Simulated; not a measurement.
Numerical settings for neutral roentgenium, [Rn] 5f14 6d10 7s1. Method: scalar-relativistic Kohn-Sham, PBEsol, spin-polarised, spherical densities, point nucleus; open shells are filled with parallel spins first (spin-orbit coupling, left out, can overturn this in heavy ions); computed with a radial shooting solver on a logarithmic mesh with Libxc functionals. The defaults (mesh step 0.008 in ln r, mesh end at 40 bohr or more with all orbitals vanishing there, Anderson mixing 0.5 over 9 steps, residual threshold near 1e-9 with the energy settled to 1e-9 hartree or 1e-11 of itself, here a cap of 95 iterations) give E = -45913.689 hartree and 6d at -6.153 eV in 15 iterations. Run on one thread of a shared host, so times are rough (Intel(R) Xeon(R) Platinum 8488C): 0.77 s of CPU time, 0.77 s wall, 15 iterations on 2728 mesh points. Changes against that run (0 stands for a change within the tolerance of the run):

setting                    iterations         converged  E (mhartree)  e(6d) (meV)  CPU (s)
mesh step in ln r 0.003            15               yes             0            0      1.9
mesh step in ln r 0.2               4                no      diverged            -     0.02
mesh step in ln r 0.012            15               yes             0            0     0.48
mesh end (bohr) 8                  15               yes        +0.824          +49     0.66
mesh end (bohr) 1                  14  level above zero     +5.09e+05    +9.16e+05      0.5
residual threshold 1e-16           95                no             0            0      1.8
residual threshold 0.001           10               yes             0        -1.55     0.52
mixing 0.01                        27               yes             0            0      1.3
linear mixing, mixing 1            95                no     +3.57e+05    -1.05e+06       12
linear mixing, mixing 0.2          90               yes             0            0      2.2
mixing history 20                  19               yes             0            0     0.55
iteration cap 8                     8                no      +0.00605        +7.03     0.31

Settled on a wrong energy, with an occupied level pushed above zero by the early mesh end: mesh end (bohr) 1 (+509 hartree). Apart from these: no run marked as converged misses the energy by more than 1 mhartree. A mesh that ends early acts as a hard wall.
